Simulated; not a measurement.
Po I, 84 electrons, occupied as [Hg] 6p4. All-electron calculation, non-relativistic Kohn-Sham, PBE, spin-polarised, spherical densities, point nucleus; open shells are filled with parallel spins first (spin-orbit coupling, left out, can overturn this in heavy ions); relativity is left out, which matters for an element this heavy. Program: a radial shooting solver on a logarithmic mesh with Libxc functionals.

Local quantities along the radius. ELF = 1/(1 + alpha^2) is the electron localisation function; alpha = (tau - tau_W)/tau_unif compares the Pauli kinetic energy density with that of the uniform gas (summed over spins); r v_xc is r times the local exchange-correlation potential of spin up (hartree bohr); s = |grad rho|/(2 (3 pi^2)^(1/3) rho^(4/3)) is the reduced gradient.

r (bohr),ELF,alpha,r v_xc,s
0.0008086,0.999,0.02360,-0.09245,0.3775
0.001105,0.999,0.02523,-0.1123,0.3837
0.001497,0.999,0.02757,-0.1377,0.3921
0.002045,0.999,0.03121,-0.1711,0.4041
0.002772,0.999,0.03681,-0.2122,0.4203
0.003787,0.998,0.04638,-0.2638,0.4437
0.005132,0.996,0.06302,-0.3225,0.4759
0.007011,0.991,0.09651,-0.3882,0.5222
0.009502,0.973,0.1680,-0.4510,0.5831
0.01298,0.892,0.3474,-0.5039,0.6549
0.01759,0.629,0.7683,-0.5373,0.6838
0.02404,0.349,1.364,-0.5620,0.5414
0.03257,0.411,1.196,-0.6510,0.3090
0.0445,0.664,0.7109,-0.8175,0.2872
0.06031,0.681,0.6845,-0.9179,0.4009
0.0824,0.424,1.165,-0.9329,0.4102
0.1117,0.463,1.076,-1.052,0.2322
0.1526,0.687,0.6749,-1.238,0.3224
0.2068,0.432,1.147,-1.179,0.4568
0.2825,0.417,1.182,-1.271,0.1710
0.3828,0.725,0.6163,-1.508,0.3046
0.5188,0.499,1.003,-1.332,0.5919
0.7088,0.322,1.450,-1.171,0.3704
0.9606,0.713,0.6340,-1.325,0.4116
1.312,0.519,0.9628,-1.153,0.7370
1.779,0.280,1.605,-0.9715,0.7455
2.43,0.637,0.7545,-1.037,0.6896
3.293,0.747,0.5816,-0.9353,1.134
4.499,0.436,1.137,-0.6431,2.223
6.097,0.073,3.565,-0.4749,5.018
8.329,0.003,19.57,-0.2484,15.53

On this mesh the ELF has minima near r = 0.028, 0.096, 0.24, 0.61, 1.8 bohr, which separate the shells, and maxima near 0.052 (0.71), 0.15 (0.69), 0.38 (0.72), 0.96 (0.71), 2.8 (0.75).

Time and hardware: the run behind this needed 0.35 s of wall time on one thread of Arm Neoverse N1. The host was shared with other jobs, which can slow a run.
